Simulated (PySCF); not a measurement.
**Structure revision by computed shifts**

A compound C4H9ClO2Si gives the data below (simulated from a calculation) and was assigned the structure `CO/C=C\[C@@H](Cl)[SiH2]O`.

13C{1H} NMR (computed): δ 164.1 (C), 81.0 (CH), 65.3 (CH2), 16.8 (CH3).

1H NMR (400 MHz, computed): δ 4.88 (s, 3H), 4.37 (s, 1H), 3.74 (q, 2H), 1.43 (t, 3H).

[PySCF: coordinates at the GFN2-xTB level; PBE0/pcSseg-1 with gauge-including orbitals; one computed conformer; relativity neglected; no solvent model; fast rotation and ring inversion assumed for equivalent nuclei]

Shifts are taken against calculated references (same method and geometry level): TMS for 1H (σref 31.72), 13C (σref 186.93).

Problem. Compare with the shifts computed for the proposed structure, pairing carbons in order of shift.

Solution. Mapped SMILES: `[CH3:1][O:2]/[CH:3]=[CH:4]\[C@@H:5]([Cl:6])[SiH2:7][OH:8]`. Hydrogens are named by the atom that carries them.

| atom | computed for proposal | given list | difference |
| --- | --- | --- | --- |
| C3 | 153.5 | 164.1 | -10.6 |
| C4 | 112.7 | 81.0 | +31.7 |
| C1 | 60.6 | 65.3 | -4.7 |
| C5 | 48.7 | 16.8 | +31.9 |

The rms difference is 23.2 ppm and the largest +31.9 ppm at C5 (allylic sp3 CH bonded to Cl and Si). The carbon types in order of shift don't match either: CH, CH, CH3, CH for the proposal against C, CH, CH2, CH3 in the data. The proposal doesn't fit.

Problem. Which isomer fits?

Solution. SMILES CCO/C(=C/Cl)O[SiH3].

Carbon types of the structure: 1 × C, 1 × CH, 1 × CH2, 1 × CH3, leaving 3 H on heteroatoms. δC 164.1: alkene carbon bearing oxygen; an sp2 carbon further deshielded by the attached heteroatom. δC 81.0: β carbon of an enol-ether or enamine type C=C; the O or N lone pair pushes π density onto this β carbon and shields it. δC 65.3: sp3 CH2 bonded to O; the inductive effect lowers its shielding. δC 16.8: methyl carbon; a saturated carbon with 1 carbon neighbour and no heteroatom attached.

The data come from this structure; uniqueness wasn't tested.

Carbons that carry Cl, above all several Cl atoms, come out too deshielded, partly because spin–orbit coupling is missing. Shifts are as computed. Against solution values, carbons near 30 ppm lie about +3 ppm off and those near 130 ppm about +5 ppm; carbons on Cl a further +6 ppm. Of 1211 compounds with measured shifts, 218 miss one by over three times the rms of a fit or turn the order of signals round; such compounds aren't used in these exercises. Multiplicities follow the n + 1 count of equivalent neighbours, as no J values were calculated; m marks all less simple cases, F and P coupling included.

Run times: of two timed runs behind this (PBE0/pcSseg-1 NMR shielding; inputs of 17 atoms), the shorter took 33 s of wall time and the longer 99 s, on one thread of Arm Neoverse V1 or Intel Xeon at 2.5 GHz. The hosts were shared with other jobs.
